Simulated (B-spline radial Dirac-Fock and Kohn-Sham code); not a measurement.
How the binding energies of Pu⁹²⁺ add up

System: Pu⁹²⁺, 1s2; nuclear rms radius 5.8948 fm (A = 244).

Input of the calculation (task.json; shells as n, l, electrons):

```json
{"items": [{
  "Z": 94,
  "q": 92,
  "cfg": [[1, 0, 2]],
  "A": 244,
  "rrms": 5.8948,
  "do": ["binding"]
}]}
```

Launch: `python xray_run.py task.json out`

Method: multi-electron Dirac-Fock with separately optimised hole states, Breit and Lamb-shift corrections added in first order. Computed with a radial atomic solver. Electron correlation is not included. Energies are counted from the vacuum level.

All terms are in eV, carry their sign (relaxation lowers the binding energy) and add up to the binding energy; ⟨r⟩ is the mean radius of the orbital in the initial state.

```
subshell  −ε (Koopmans)  relaxation    Breit  self-energy  vacuum polarisation  binding energy  ⟨r⟩ (bohr)
  K (1s)       136935.4       -2.57  -354.71      -381.32                98.02        136294.8       0.013
```

For the deepest level, K (1s), the Breit terms make up -0.260 % of the binding energy, QED -0.208 % and orbital relaxation -0.002 %.

Going to the tabulated ground configuration of the next ion removes an electron from K (1s), computed at 136294.8 eV. NIST lists 136305.1 ± 2.4 eV as the ionisation energy of this species (theoretical), +10.31 eV from the computed value.
